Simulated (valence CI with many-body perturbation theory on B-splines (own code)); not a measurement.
# Md⁷⁰⁺: key properties

Calculated by valence CI with perturbative core correlation (CI+MBPT): three valence electrons over a frozen Dirac-Fock core [Ar] 3d10, a basis of 11 s, 11 p, 9 d, 7 f, 5 g, 2 h, 1 i functions for each j, with the one-electron correlation potential Σ1, the two-electron term Σ2, the three-electron term Σ3, Breit, model QED; selected CI, second order for the rest (own B-spline code, finite nucleus).

No measured spectrum was set against this ion. As an estimate, large intervals hold to a few tenths of a per cent, small ones and those within an open d or f shell to about a per cent.

Levels are named by their leading jj configuration (3d3/2^4 stands for four electrons in 3d with j = 3/2), which in mixed levels can hold well under half, so a name can repeat and another be missing.

Rates and lifetimes use the calculated energies. Strong lines usually hold to 10 to 20 %, long lifetimes can be off by a factor of two.

Problem. What is the ground level?

Solution. (4s^2 4p1/2) J=1/2, composition 100 % 4s2 4p 2P°, g = 0.649.

Problem. What is the ionisation energy?

Solution. 5683.8 eV; NIST lists 5680 ± 60 eV (theoretical).

Problem. Name the longest-lived excited levels whose lifetime is computed, and their main decay.

Solution. (4s 4p3/2 4d5/2) J=9/2 at 12608 × 10³ cm⁻¹ lives 1.05 ns, mostly by M1 to (4s 4p1/2 4d5/2) J=7/2; (4s^2 4p3/2) J=3/2 at 4271.3 × 10³ cm⁻¹ lives 516 ps, mostly by E1 to (4s 4p1/2^2) J=1/2.

Problem. Among levels below 14577 × 10³ cm⁻¹, which E1 lines absorb most strongly from the ground level?

Solution. to (4s^2 4d3/2) J=3/2 at 1.563 nm, f = 1.10; to (4s 4p1/2 4p3/2) J=3/2 at 1.735 nm, f = 0.572; to (4s 4p1/2 4p3/2) J=1/2 at 1.728 nm, f = 0.498.

Problem. How well does LS coupling describe the low levels?

Solution. Among the lowest 20 levels the leading LS term, summed over configurations, holds 64 % on average. For single configurations the figures are 64 % in LS and 98 % in jj coupling. Terms mix most in the J = 3/2 level at 7834.6 × 10³ cm⁻¹, where the leading one holds 32 %.

Problem. Where does the other parity begin?

Solution. At (4s 4p1/2^2) J=1/2, 1422.6 × 10³ cm⁻¹.

Problem. What are the static dipole polarisabilities of the lowest levels?

Solution. (4s^2 4p1/2) J=1/2 0.00505 bohr³, of which the core gives 0.000443.

Time and hardware: the calculation behind this needed 98 s on one thread of Arm Neoverse V2. The host was shared with other jobs, which can slow a run.
